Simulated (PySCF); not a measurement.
# NQR parameters of SMILES S[c-]12->[Zr+]345([Cl])([Cl])([Cl])<-[cH]([cH]->3[cH]->41)[cH]->52, C5H5Cl3SZr

Geometry:
```json
{"atom": "Zr1", "x (Å)": "0.083", "y (Å)": "0.246", "z (Å)": "-1.376"}
{"atom": "C2", "x (Å)": "0.061", "y (Å)": "-0.959", "z (Å)": "0.813"}
{"atom": "S3", "x (Å)": "0.496", "y (Å)": "-2.659", "z (Å)": "0.842"}
{"atom": "C4", "x (Å)": "-1.260", "y (Å)": "-0.487", "z (Å)": "0.584"}
{"atom": "C5", "x (Å)": "-1.228", "y (Å)": "0.929", "z (Å)": "0.626"}
{"atom": "C6", "x (Å)": "0.105", "y (Å)": "1.333", "z (Å)": "0.867"}
{"atom": "C7", "x (Å)": "0.904", "y (Å)": "0.171", "z (Å)": "0.985"}
{"atom": "H8", "x (Å)": "1.811", "y (Å)": "-2.472", "z (Å)": "0.595"}
{"atom": "H9", "x (Å)": "-2.134", "y (Å)": "-1.110", "z (Å)": "0.402"}
{"atom": "H10", "x (Å)": "-2.080", "y (Å)": "1.591", "z (Å)": "0.473"}
{"atom": "H11", "x (Å)": "0.462", "y (Å)": "2.360", "z (Å)": "0.927"}
{"atom": "H12", "x (Å)": "1.978", "y (Å)": "0.140", "z (Å)": "1.165"}
{"atom": "Cl13", "x (Å)": "2.284", "y (Å)": "-0.417", "z (Å)": "-1.924"}
{"atom": "Cl14", "x (Å)": "-0.160", "y (Å)": "2.397", "z (Å)": "-2.311"}
{"atom": "Cl15", "x (Å)": "-1.354", "y (Å)": "-1.139", "z (Å)": "-2.625"}
```

[PySCF integrals, density fitting: field gradients with picture change; PBE0/pcSseg-1 (x2c-TZVPall-2c with s functions decontracted on Zr), two-component X2C with spin–orbit coupling (screened-nuclear two-electron part), isolated molecule, finite nuclei, structure from PBE0-D3(BJ)/def2-SVP]

Quadrupole moments (barn): 91Zr -0.176, 35Cl -0.08165, 33S -0.0678. Density functionals give field gradients at transition metals only roughly, most of all for d10 centres.

(1) Give Vzz, the asymmetry η and eQq/h.

(2) Where would the pure NQR of 35Cl at Cl13/Cl14/Cl15 lie?

(3) What do the heavy atoms' gradients become without picture change?

Answers

(1) 
```tsv
nucleus	atoms	Vzz (au)	η	eQq/h (MHz)
91Zr	Zr1	0.427	0.23	-17.67
35Cl	Cl13/Cl14/Cl15	0.684	0.47	-13.12
33S	S3	-2.757	0.73	43.9
```

(2) I = 3/2: ν = ½|eQq/h|(1 + η²/3)^½ = 7 MHz, an estimate for the free molecule; solids mostly lie some per cent lower.

(3) 
```
atoms  with picture change  without
  Zr1                0.427    0.448
```

Vzz in au. Without picture change the untransformed operator acts on decoupled orbitals, whose amplitude near the nucleus is too large.

The PySCF run behind this (15 atoms in its input) needed 12 min on one thread of Intel Xeon Platinum 8375C, with a peak memory of 2.5 GiB. The host was shared, so the time is rough.
